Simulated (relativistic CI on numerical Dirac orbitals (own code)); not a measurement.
**Inner-shell lines of Rf⁹²⁺**

Method of calculation: Dirac-Coulomb-Breit CI, separate exchange-only KLI orbitals for each configuration, a model potential for QED, unscaled Slater integrals (own radial code, finite nucleus).

Configurations in the expansion (outside the closed core 2s2 2p6): 1s2 3s2, 1s 3s2 3p, 1s 3s2 4p, 1s 3s 3p 4p, 1s2 3s 3p, 1s 3s 3p2. Levels of other configurations are missing.

The table holds the strongest lines. The upper levels have an inner-shell vacancy. Auger decay, open to those above the ionisation limit, is not computed, and radiative decays to configurations outside the model are missing too. Absolute energies can be off by a few tenths of a per cent, so close lines can change order. LS names give the leading component, which can be well under half, for lower levels too. Brackets number the levels in order of energy.

| E (eV) | Upper | Lower | A (s⁻¹) | gA (s⁻¹) |
| --- | --- | --- | --- | --- |
| 150696.9 | 1s 3s 3p2 5P_1 [8] | 1s2 3s 3p 3P°_1 [3] | 8.86e+15 | 2.66e+16 |
| 150736.8 | 1s 3s2 3p 3P°_1 [6] | 1s2 3s2 1S_0 [1] | 9.17e+15 | 2.75e+16 |
| 150739.3 | 1s 3s 3p2 5P_2 [12] | 1s2 3s 3p 3P°_2 [4] | 5.92e+15 | 2.96e+16 |
| 150741.8 | 1s 3s 3p2 3D_2 [15] | 1s2 3s 3p 1P°_1 [5] | 5.31e+15 | 2.66e+16 |
| 150749.7 | 1s 3s 3p2 3D_3 [13] | 1s2 3s 3p 3P°_2 [4] | 8.96e+15 | 6.27e+16 |
| 150763.0 | 1s 3s 3p2 3D_1 [17] | 1s2 3s 3p 1P°_1 [5] | 8.34e+15 | 2.50e+16 |
| 152795.8 | 1s 3s 3p2 3P_1 [14] | 1s2 3s 3p 3P°_0 [2] | 1.27e+16 | 3.81e+16 |
| 152796.8 | 1s 3s 3p2 3D_2 [15] | 1s2 3s 3p 3P°_1 [3] | 1.25e+16 | 6.25e+16 |
| 152818.0 | 1s 3s 3p2 3D_1 [17] | 1s2 3s 3p 3P°_1 [3] | 9.88e+15 | 2.97e+16 |
| 152830.1 | 1s 3s 3p2 5P_3 [20] | 1s2 3s 3p 3P°_2 [4] | 5.14e+15 | 3.60e+16 |
| 152850.7 | 1s 3s2 3p 1P°_1 [11] | 1s2 3s2 1S_0 [1] | 1.97e+16 | 5.92e+16 |
| 152870.2 | 1s 3s 3p2 1P_1 [23] | 1s2 3s 3p 1P°_1 [5] | 2.49e+16 | 7.47e+16 |
| 152870.6 | 1s 3s 3p2 1D_2 [18] | 1s2 3s 3p 3P°_1 [3] | 6.02e+15 | 3.01e+16 |
| 152882.1 | 1s 3s 3p2 3P_2 [21] | 1s2 3s 3p 3P°_2 [4] | 2.56e+16 | 1.28e+17 |
| 152904.0 | 1s 3s 3p2 3S_1 [22] | 1s2 3s 3p 3P°_2 [4] | 1.23e+16 | 3.69e+16 |
| 152904.4 | 1s 3s 3p2 3P_2 [24] | 1s2 3s 3p 1P°_1 [5] | 6.48e+15 | 3.24e+16 |
| 158380.0 | 1s 3s 3p 4p 3D_3 [44] | 1s2 3s 3p 3P°_2 [4] | 3.31e+15 | 2.32e+16 |
| 159230.0 | 1s 3s 3p 4p 5P_3 [54] | 1s2 3s 3p 3P°_2 [4] | 3.75e+15 | 2.62e+16 |
| 159233.6 | 1s 3s2 4p 1P°_1 [35] | 1s2 3s2 1S_0 [1] | 8.11e+15 | 2.43e+16 |
| 159238.8 | 1s 3s 3p 4p 3P_1 [55] | 1s2 3s 3p 3P°_2 [4] | 7.53e+15 | 2.26e+16 |

Timing: the calculation behind this took 0.35 s on one thread (processor not recorded).
